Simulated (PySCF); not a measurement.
Isomers of C4H13NSn. Computed, not measured: PBE0-D3(BJ)/def2-SVP geometry optimisation, gas phase, def2 core potentials past Kr in PySCF 2.14.0. Energies are electronic, without zero-point or thermal terms, for one conformer each. No frequencies were run at this level. Point groups hold within 0.08 Å.

Question: Rank from lowest to highest electronic energy at this level (kcal/mol).
A. SnHMe2(NHEt), `[H][Sn]([CH3])([CH3])[NH]CC`
B. `[CH3][SnH2][NH]C(C)C` (SnH2Me(NHiPr))
C. `C[N](C)[SnH]([CH3])[CH3]` (SnHMe2(NMe2))

Answer: A (0.0), B (2.1), C (7.4).

Neighbours under 2.5 kcal/mol apart ([H][Sn]([CH3])([CH3])[NH]CC and [H][Sn]([H])([CH3])[NH]C(C)C) can change places with a better method, another conformer or zero-point energy.

```json
{"SMILES": "[H][Sn]([CH3])([CH3])[NH]CC", "E (Eh)": "-428.87980", "E rel (kcal/mol)": "0.0", "dipole (D)": "0.38", "point group": "C1", "A, B, C (MHz)": "3360, 1208, 1052"}
{"SMILES": "[H][Sn]([H])([CH3])[NH]C(C)C", "E (Eh)": "-428.87640", "E rel (kcal/mol)": "2.1", "dipole (D)": "0.88", "point group": "C1", "A, B, C (MHz)": "4200, 1033, 956.7"}
{"SMILES": "[H][Sn]([CH3])([CH3])[N](C)C", "E (Eh)": "-428.86797", "E rel (kcal/mol)": "7.4", "dipole (D)": "1.12", "point group": "C1", "A, B, C (MHz)": "2709, 1490, 1268"}
```

Q: How do the relative energies change in single points at KT2/pcSseg-1 (def2-TZVP on Sn) (no added dispersion term) on the same geometries?

A: 
| SMILES | PBE0-D3(BJ)/def2-SVP (kcal/mol) | KT2/pcSseg-1 (def2-TZVP on Sn) (kcal/mol) | shift |
| --- | --- | --- | --- |
| [H][Sn]([CH3])([CH3])[NH]CC | 0.0 | 0.0 | 0.0 |
| [H][Sn]([H])([CH3])[NH]C(C)C | 2.1 | 3.0 | +0.9 |
| [H][Sn]([CH3])([CH3])[N](C)C | 7.4 | 7.8 | +0.4 |

Each column counts from its own lowest isomer. The order is unchanged; the largest shift is 0.9 kcal/mol.

Wall time of the runs with 19 atoms in the input: KT2/pcSseg-1 Sn:def2-TZVP NMR shielding (3 runs), 38 s to 2.2 min each; PBE0-D3(BJ)/def2-SVP geometry optimisation (3 runs), 55 s to 5.6 min each. They ran on one thread of various AMD EPYC and Intel Xeon processors. Each time covers all that its run computed. The hosts were shared, so the times are rough.
